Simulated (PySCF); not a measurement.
C3H7O2, doublet, geometry from GFN2-xTB.

The PySCF input:
```python
from pyscf import gto, scf, dft

mol = gto.M(
    atom='''
C     1.990232    0.404673    0.012285
O     1.123079   -0.622638   -0.398457
C    -0.167688   -0.238057   -0.674889
C    -1.053511   -0.054876    0.661831
O    -2.241623    0.370929    0.357930
H     2.004153    1.227319   -0.710778
H     1.693747    0.801510    0.991523
H     2.981302   -0.037507    0.091200
H    -0.641156   -1.045567   -1.234945
H    -0.231553    0.705857   -1.227818
H    -1.015250   -1.018851    1.206866
H    -0.457099    0.710468    1.212802
''',
    basis='aug-pcseg-1',
    charge=0,
    spin=1,
    verbose=4,
)

mf = dft.UKS(mol)
mf.xc = 'b3lyp'
mf = mf.density_fit(auxbasis='def2-universal-jkfit')
mf.kernel()
```

Problem. What is the computed number of basis functions (DF-B3LYP/aug-pcseg-1 run with PySCF)?

Solution. 178

Problem. What is the computed Mulliken (on the basis functions themselves) charges in atom order (DF-B3LYP/aug-pcseg-1)?

Solution. C1 0.18, O2 -1.45, C3 0.46, C4 0.45, O5 -0.85, H6 0.23, H7 0.17, H8 0.09, H9 0.12, H10 0.25, H11 0.19, H12 0.16

Problem. Predict the HOMO energy from DF-B3LYP/aug-pcseg-1.

Solution. -7.03 eV

Problem. Predict the dipole moment from DF-B3LYP/aug-pcseg-1.

Solution. 2.88 D

Problem. What is the computed total energy (DF-B3LYP/aug-pcseg-1)?

Solution. -7315.8226 eV

These values belong to the state on which the SCF converged, which isn't shown to be the lowest.
